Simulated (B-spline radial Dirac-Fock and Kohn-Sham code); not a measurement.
**Energy-loss ionisation edge O2 (5p1/2) of Fm**

System: atomic fermium, [Rn] 5f12 7s2. Model: the first Born approximation with generalised oscillator strengths from a Dirac-Hartree-Slater potential (longitudinal and transverse terms; continuum final states only, so no white lines or fine structure). Program: a B-spline atomic structure program. The edge is taken at 367.9 eV (orbital energy of the model).

Input of the calculation (task.json; shells as n, l, electrons):

```json
{"items": [{
  "Z": 100,
  "q": 0,
  "cfg": [[1, 0, 2], [2, 0, 2], [2, 1, 6], [3, 0, 2], [3, 1, 6], [3, 2, 10], [4, 0, 2], [4, 1, 6], [4, 2, 10], [4, 3, 14], [5, 0, 2], [5, 1, 6], [5, 2, 10], [5, 3, 12], [6, 0, 2], [6, 1, 6], [7, 0, 2]],
  "A": 257,
  "rrms": 5.8852,
  "do": "eels",
  "beams": [[60, 10], [60, 20], [80, 5], [80, 10], [80, 50], [100, 100], [120, 5], [120, 20], [200, 5], [200, 10], [200, 20], [300, 10], [300, 20], [300, 50]]
}]}
```

Command: `python xray2_run.py task.json out`

Edge shape dσ/dE in barn per eV:

| E − edge (eV) | 60 kV, 20 mrad | 100 kV, 100 mrad | 200 kV, 10 mrad |
| --- | --- | --- | --- |
| 1 | 20.3 | 31.7 | 10.2 |
| 3 | 18.1 | 28.8 | 9.08 |
| 6 | 16.6 | 27.5 | 8.28 |
| 10 | 15.7 | 27.7 | 7.79 |
| 15 | 15.1 | 28.5 | 7.41 |
| 20 | 14.4 | 28.6 | 7.06 |
| 30 | 12.8 | 27.3 | 6.30 |
| 40 | 11.3 | 25.4 | 5.56 |
| 50 | 10.0 | 23.7 | 4.92 |
| 65 | 8.36 | 21.8 | 4.13 |
| 80 | 7.07 | 20.6 | 3.50 |
| 100 | 5.71 | 19.7 | 2.85 |
| 125 | 4.42 | 18.2 | 2.22 |
| 150 | 3.46 | 15.8 | 1.75 |
| 200 | 2.22 | 11.3 | 1.15 |
| 250 | 1.53 | 8.16 | 0.809 |
| 300 | 1.12 | 6.19 | 0.602 |

For the first setting the maximum lies 1 eV above the edge. The intensity 300 eV above the edge is 5.5 % of the maximum.
